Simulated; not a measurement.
Reactions of BH$_{7}$O$_{2}$SSi$_{2}$ (`[SiH3]OB(S)O[SiH3]`).

Gas-phase electronic energies from the program, PBE0-D4/def2-TZVP geometries. CCSD(T)/CBS adds triple-zeta CCSD(T) − MP2 to the extrapolated MP2 energy (def2 sets, frozen cores). This one scheme is used for every species, atoms too. Functionals use def2-TZVPP. No spin–orbit coupling; open shells (•) take unrestricted orbitals. Spin–orbit coupling would lower the free atoms: a little for B, O, S, Si. Each species was taken in one conformer, which may not be the lowest.

| reaction | CCSD/CBS(def2) (kJ/mol) | ωB97M-V (kJ/mol) | CCSD(T)/CBS(def2) (kJ/mol) |
| --- | --- | --- | --- |
| `[SiH3]OB(S)O[SiH3]` + CH₄ → `CB(O[SiH3])O[SiH3]` + H₂S | 59 | 60 | 61 |
| `[SiH3]OB(S)O[SiH3]` + H–F → `FB(S)O[SiH3]` + silanol | -15 | -21 | -14 |
| `[SiH3]OB(S)O[SiH3]` + HCl → `[SiH3]OB(S)Cl` + silanol | 40 | 38 | 38 |
| `[SiH3]OB(S)O[SiH3]` → B• + 7 H• + 2 O• + S• + 2 Si• | 4674 | 4750 | 4735 |
| `[SiH3]OB(S)O[SiH3]` + CH₃OH → `COB(S)O[SiH3]` + silanol | -6 | -8 | -7 |
| `[SiH3]OB(S)O[SiH3]` + NH₃ → `NB(O[SiH3])O[SiH3]` + H₂S | -42 | -43 | -39 |
| `[SiH3]OB(S)O[SiH3]` + H₂ → `[SiH3]OBO[SiH3]` + H₂S | 27 | 32 | 32 |
| `[SiH3]OB(S)O[SiH3]` + H₂ → `[SiH3]OBS` + silanol | 100 | 104 | 102 |
| `[SiH3]OB(S)O[SiH3]` + H₂O → `OB(O[SiH3])O[SiH3]` + H₂S | -63 | -66 | -59 |
| `[SiH3]OB(S)O[SiH3]` + NH₃ → `NB(S)O[SiH3]` + silanol | 22 | 21 | 22 |

Largest T1 diagnostic: 0.014, for B•.

Wall-clock times of runs on species here (2 to 12 atoms): B97M-V/def2-TZVPP single point (14 runs), 0.15 to 14 s each on 2 to 4 threads; PBE0-D4/def2-TZVP vibrational analysis (14 runs), 0.15 s to 3 min each on 2 to 4 threads, plus one NVIDIA H100 GPU for one of the runs. They ran on various AMD EPYC and Arm Neoverse processors (where recorded). Some hosts and some GPUs were shared, and the program was a development build.
